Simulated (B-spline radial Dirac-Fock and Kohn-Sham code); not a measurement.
Photoelectron lines of Rn at 54.8 eV

System: the Rn atom in the configuration [Xe] 4f14 5d10 6s2 6p6.

Model: independent-particle photoionisation in a Dirac-Hartree-Slater potential with a Latter tail, all multipoles, thresholds from Dirac-Fock ΔSCF. Program: an atomic code on a B-spline grid. The asymmetry parameter β is from the dipole term alone. Kinetic energies are from the vacuum level.

The last column is dσ/dΩ = σ/(4π) · [1 + β P₂(cos θ)] at θ = 0° from the polarisation vector of linearly polarised light.

| subshell | electrons | binding (eV) | kinetic (eV) | σ (kb) | β | dσ/dΩ (kb/sr) |
| --- | --- | --- | --- | --- | --- | --- |
| O5 (5d5/2) | 6 | 51.03 | 3.77 | ? | ? | ? |
| P1 (6s) | 2 | 28.00 | 26.80 | 87.3 | -0.91 | 0.658 |
| P2 (6p1/2) | 2 | 13.75 | 41.05 | 631 | 1.76 | 139 |
| P3 (6p3/2) | 4 | 9.83 | 44.97 | 464 | 1.35 | 86.8 |

**Question.** What are σ and β for O5 (5d5/2)?

**Answer.** σ = 5190 kb, the largest of all subshells and 81 % of the total, and β = 1.37, which gives dσ/dΩ = 978 kb/sr.

At such low photon energies correlation between channels can change these cross sections by tens of per cent.

Run: 9.1 s of CPU time on 1 thread of Intel(R) Xeon(R) Platinum 8375C CPU @ 2.90GHz (shared host), peak memory 0.50 GiB.

Values without a named source are computed, but for edge energies of neutral atoms, which are taken from tables.
